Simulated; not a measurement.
Rf+, configuration [Rn] 5f13 6d1 7s2 7p1 (not the ground configuration).

Method: Dirac Kohn-Sham, PBE, spin-unpolarised, spherical densities, point nucleus; open shells are shared between the two j in proportion to 2j + 1; computed with a radial shooting solver on a logarithmic mesh with Libxc functionals.

Energy parts (hartree):
total: -38777.9144
kinetic: 52043.1299
electron-nucleus: -104303.1500
Hartree: 14088.1562
exchange-correlation: -606.0505

Orbitals (lengths in bohr, moments of r in powers of bohr):
orbital,occ.,eigenvalue (hartree),<r^2>,<1/r>,<r>,<r^4>,small-component weight
1s1/2,2,-5799.163,0.0001798,158.3,0.01119,9.753e-08,1.72e-01
2s1/2,2,-1138.218,0.002595,41.24,0.04609,0.00001235,4.17e-02
2p1/2,2,-1100.601,0.001734,40.98,0.03659,6.779e-06,4.18e-02
2p3/2,4,-835.6240,0.002888,26.31,0.04864,0.00001647,3.32e-02
3s1/2,2,-298.5589,0.01697,14.67,0.1211,0.0004408,1.45e-02
3p1/2,2,-281.6989,0.01505,14.52,0.1129,0.0003658,1.45e-02
3p3/2,4,-218.6993,0.02106,10.61,0.1344,0.0006949,1.19e-02
3d3/2,4,-193.8225,0.01555,10.51,0.1151,0.0004257,1.18e-02
3d5/2,6,-182.1602,0.01710,9.847,0.1211,0.0005053,1.12e-02
4s1/2,2,-81.84784,0.07692,6.268,0.2607,0.008466,5.51e-03
4p1/2,2,-74.03567,0.07566,6.135,0.2574,0.008379,5.40e-03
4p3/2,4,-56.63251,0.1007,4.802,0.2977,0.01469,4.42e-03
4d3/2,4,-44.81711,0.09712,4.632,0.2904,0.01439,4.20e-03
4d5/2,6,-41.81654,0.1045,4.396,0.3016,0.01660,3.98e-03
4f5/2,6,-26.25362,0.09258,4.168,0.2826,0.01469,3.63e-03
4f7/2,8,-25.40098,0.09593,4.080,0.2879,0.01571,3.54e-03
5s1/2,2,-19.90060,0.3082,2.861,0.5247,0.1323,1.97e-03
5p1/2,2,-16.61759,0.3262,2.740,0.5387,0.1507,1.86e-03
5p3/2,4,-11.94856,0.4340,2.225,0.6217,0.2672,1.48e-03
5d3/2,4,-7.26943,0.5121,2.010,0.6717,0.3903,1.25e-03
5d5/2,6,-6.58754,0.5544,1.914,0.6989,0.4585,1.17e-03
5f5/2,5.57143,-1.32436,0.9756,1.454,0.9053,1.796,7.15e-04
5f7/2,7.42857,-1.21011,1.034,1.413,0.9308,2.045,6.82e-04
6s1/2,2,-3.42715,1.422,1.212,1.129,2.882,5.09e-04
6p1/2,2,-2.39192,1.718,1.090,1.237,4.335,4.21e-04
6p3/2,4,-1.59096,2.493,0.8704,1.489,9.266,2.89e-04
6d3/2,0.4,-0.51195,5.241,0.6018,2.127,47.14,1.36e-04
6d5/2,0.6,-0.45855,5.949,0.5626,2.264,60.95,1.19e-04
7s1/2,2,-0.54851,9.106,0.4444,2.853,122.1,7.82e-05
7p1/2,0.333333,-0.34969,13.35,0.3643,3.445,269.8,5.23e-05
7p3/2,0.666667,-0.26641,19.10,0.3016,4.124,547.6,3.74e-05

The highest occupied level is 7p3/2 at -7.249 eV. Summed over all electrons, <r^2> = 82.19 bohr^2, which gives a Langevin (diamagnetic) susceptibility term of -65.1 x 10^-6 cm^3/mol. The density falls to 0.001 e/bohr^3 at r = 4.87 bohr.

The run behind this took 0.28 s of wall time on one thread (processor not recorded).
